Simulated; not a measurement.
Job for the program: U-CCSD(T)/cc-pV(D+d)Z on AlH5O (SMILES O.[AlH3]), a point of a bond scan (R = 1.590 Å). Files ending in .json are basis or fitting sets from the Basis Set Exchange.

Input:
```yaml
crystal:
  periodic: [false, false, false]
  atoms:
    - {symbol: Al, position_ang: [-0.69794648, 0.35567590, -0.10877087]}
    - {symbol: H, position_ang: [-0.93568477, 0.85942616, 1.38025729]}
    - {symbol: H, position_ang: [-0.19695153, 1.43627868, -1.17086149]}
    - {symbol: H, position_ang: [-1.50817342, -0.89128246, -0.67101265]}
    - {symbol: O, position_ang: [1.06451191, -0.61188158, 0.22513145]}
    - {symbol: H, position_ang: [1.76118518, -0.07063377, 0.61838144]}
    - {symbol: H, position_ang: [1.43683357, -1.06252270, -0.54379479]}
basis:
  gaussian:
    orbitals: cc-pV_D+d_Z.json
correlation: {method: ccsd_t, electrons: outside_noble_gas}
scf: {omitted_lower_state_checks: [cluster_reference]}
magnetization: {spin_polarized: true, initial_magnetization: 0}
```

The log:

```
WARN dft: RAYON_NUM_THREADS=1 ignored (pool sized by the plan → 1); use --threads N
Functional definition: HF
these checks for a lower state are left out or cut short: cluster_reference
integrals: 0.05 GiB planned
590 factors; integrals over basis functions are off by at most 8.5e-4 eV
mean field: 0.12 GiB planned
mean field evaluation 1: about -8697.9545 eV, gradient 1.8e1 eV
mean field evaluation 2: about -8697.9555 eV, gradient 1.8e1 eV
mean field evaluation 4: about -8699.3743 eV, gradient 1.6e0 eV
mean field evaluation 8: about -8699.3920 eV, gradient 4.0e-4 eV
mean field -8699.39196619 eV, -319.6967580978 hartree, gradient 2.8e-6 eV, S^2 0.000000; 0 other end points of the search recorded, 0 dependent functions left out
6 core orbitals not correlated
reference -8699.39196619 eV, -319.6967580978 hartree; 7, 7 occupied and 49, 49 virtual orbitals, 590 factors
second order -7.77277203 eV of doubles, -0.00000000 eV of singles
coupled cluster: 0.18 GiB planned
cycle   1  -8.33821283 eV  change   -5.7e-1 eV  update   6.2e-2
cycle   2  -8.61269619 eV  change   -2.7e-1 eV  update   1.9e-2
cycle   3  -8.64392577 eV  change   -3.1e-2 eV  update   6.2e-3
cycle   4  -8.64270034 eV  change    1.2e-3 eV  update   1.8e-3
cycle   5  -8.64276689 eV  change   -6.7e-5 eV  update   5.1e-4
cycle   6  -8.64266104 eV  change    1.1e-4 eV  update   1.5e-4
cycle   7  -8.64259249 eV  change    6.9e-5 eV  update   4.5e-5
cycle   8  -8.64258947 eV  change    3.0e-6 eV  update   1.5e-5
perturbative correction -0.13578536 eV, -0.0049900200 hartree
Total energy: -8708.17034102 eV, -320.0193574225 hartree
Checks for a lower state left out: cluster_reference
```

The run converged.

Cost: about 1.9 core-seconds (a rough figure).
